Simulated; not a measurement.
Problem. The mean radii <r> (bohr) of the occupied orbitals of an atom or ion are listed with their occupations. All-electron calculation, scalar-relativistic Kohn-Sham, PBE, spin-polarised, spherical densities, point nucleus. Program: a radial shooting solver on a logarithmic mesh with Libxc functionals.

| orbital | occ. | <r> |
|---|---|---|
| 1s down | 1 | 0.01026 |
| 1s up | 1 | 0.01026 |
| 2s up | 1 | 0.04311 |
| 2s down | 1 | 0.04311 |
| 2p up | 3 | 0.04307 |
| 2p down | 3 | 0.04307 |
| 3s up | 1 | 0.1124 |
| 3s down | 1 | 0.1124 |
| 3p up | 3 | 0.1216 |
| 3p down | 3 | 0.1216 |
| 3d up | 5 | 0.1120 |
| 3d down | 5 | 0.1120 |
| 4s up | 1 | 0.2401 |
| 4s down | 1 | 0.2401 |
| 4p up | 3 | 0.2683 |
| 4p down | 3 | 0.2683 |
| 4d up | 5 | 0.2770 |
| 4d down | 5 | 0.2770 |
| 4f up | 7 | 0.2640 |
| 4f down | 7 | 0.2640 |
| 5s up | 1 | 0.4770 |
| 5s down | 1 | 0.4770 |
| 5p up | 3 | 0.5509 |
| 5p down | 3 | 0.5510 |
| 5d up | 5 | 0.6252 |
| 5d down | 5 | 0.6250 |
| 6s up | 1 | 0.9970 |
| 6s down | 1 | 0.9934 |
| 6p up | 3 | 1.261 |
| 5f up | 7 | 0.7770 |
| 6p down | 3 | 1.253 |
| 5f down | 7 | 0.7738 |
| 6d up | 5 | 1.842 |
| 6d down | 2 | 1.859 |
| 6f up | 2 | 9.964 |

Name the element and its charge. Open shells, if any, are filled with parallel spins first.

Solution. Z = 109, meitnerium, charge 0: Mt in [Rn] 5f14 6d7 6f2. The 1s radius gives Z: for a bare nucleus <r> = (2 gamma + 1)/(2Z) with gamma = sqrt(1 - (Z/c)^2), 0.01015 bohr for Z = 109, and screening makes it slightly larger (0.01026 here). The occupations add up to 109, and the charge is Z minus that.

Cost: the run behind this needed 0.3 s on one thread (processor not recorded).
